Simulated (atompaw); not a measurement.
**Pseudopotential generation for Br: PAW (atompaw), PBEsol, scalar-relativistic.**

```json
{"Element": "Br", "Generator": "atompaw 4.2.0.5", "Type": "PAW", "Functional": "PBEsol", "Relativity": "scalar-relativistic", "Frozen core": "[Ar] 3d10", "Valence charge": "7", "Reference configuration": "4s2 4p4.5 (charge +0.5)", "Partial waves": "4s (bound): rc 1.50 bohr; 4s channel at 2.85 Ry: rc 1.50 bohr; 4p (bound): rc 1.45 bohr; 4p channel at -0.4 Ry: rc 1.45 bohr", "Local potential": "troulliermartins scheme with l = 2 at 0.5 Ry, radius 1.10 bohr", "Core correction": "smooth core density matched at 1.40 bohr", "Augmentation charge": "besselshape compensation charge, radius 1.50 bohr; PAW radius 1.50 bohr; waves and projectors: custom polynom vanderbiltortho"}
```

Does the generator finish with these settings?

No. atompaw 4.2.0.5 stopped with "atompaw: The overlap operator has at least one negative eigenvalue!": the overlap operator built from these waves and projectors is not positive definite.

The atompaw run behind this lasted 4.6 s of wall time on one thread (processor not recorded).
